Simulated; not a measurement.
The numbers below are computed, except where a source is named.
All-electron atom: the rubidium ion Rb3+ in [Ar] 3d9.5 4s2 4p4 4d0.5 (fractional occupations, a model configuration). Code: a radial shooting solver on a logarithmic mesh with Libxc functionals. Model: scalar-relativistic Kohn-Sham, BLYP, spin-polarised, spherical densities, finite nucleus; open shells are filled with parallel spins first (spin-orbit coupling, left out, can overturn this in heavy ions); Fermi nuclear charge, rms radius 4.2036 fm.

X-ray form factor f0, the Fourier transform of the density (f0(0) = 34):

sin(theta)/lambda (1/angstrom)  f0 (electrons)
0.05                                    33.579
0.1                                     32.410
0.15                                    30.721
0.2                                     28.784
0.25                                    26.822
0.3                                     24.973
0.4                                     21.801
0.5                                     19.230
0.6                                     17.017
0.8                                     13.220
1                                       10.285
1.25                                     7.907
1.5                                      6.575
2                                        5.193

The calculation behind this took 0.27 s of wall time on one thread (processor not recorded).
